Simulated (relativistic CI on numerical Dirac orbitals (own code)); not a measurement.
Sensitivity of the levels of Am69+ to α

Computed by Dirac-Coulomb-Breit CI, separate exchange-only KLI orbitals for each configuration, derivatives by finite differences, unscaled Slater integrals, QED left out (own radial code, finite nucleus).

Configurations in the expansion (outside the closed core [Ne]): 3s²3p⁶3d⁸, 3s²3p⁵3d⁹, 3s²3p⁴3d¹⁰, 3s3p⁶3d⁹, 3p⁶3d¹⁰, 3s3p⁵3d¹⁰, 3s²3p⁶3d⁷4s, 3s²3p⁶3d⁷4p. Levels of other configurations are missing.

With x = (α/α₀)² − 1 an excitation energy changes as ω = ω₀ + qx; K = 2q/ω₀ is the relative enhancement. Terms are leading LS components, so labels can repeat.

Lowest level 3s²3p⁶3d⁸ ³F4.

| Level | ω₀ (cm⁻¹) | q (cm⁻¹) | K |
| --- | --- | --- | --- |
| 3s²3p⁶3d⁸ ¹D2 | 104162 | 12520 | 0.24 |
| 3s²3p⁶3d⁸ ¹S0 | 341069 | 40230 | 0.236 |
| 3s²3p⁶3d⁸ ³F3 | 1766987 | 1.857e+06 | 2.1 |
| 3s²3p⁶3d⁸ ³P2 | 1876489 | 1.864e+06 | 1.99 |
| 3s²3p⁶3d⁸ ¹G4 | 1923538 | 1.841e+06 | 1.91 |
| 3s²3p⁶3d⁸ ³P1 | 1941909 | 1.881e+06 | 1.94 |
| 3s²3p⁶3d⁸ ³F2 | 3613939 | 3.717e+06 | 2.06 |
| 3s²3p⁶3d⁸ ³P0 | 3891216 | 3.74e+06 | 1.92 |
| 3s²3p⁵3d⁹ ³F°4 | 5908225 | 2.19e+06 | 0.741 |
| 3s²3p⁵3d⁹ ¹D°2 | 6024788 | 2.208e+06 | 0.733 |
| 3s²3p⁵3d⁹ ³D°3 | 6206502 | 2.221e+06 | 0.716 |
| 3s²3p⁵3d⁹ ¹P°1 | 6330210 | 2.236e+06 | 0.707 |
| 3s²3p⁵3d⁹ ³D°2 | 7847015 | 4.055e+06 | 1.03 |

At this charge energies of transitions that change n are usually good to better than 1 %, and those within a shell (Δn = 0) to a few per cent.
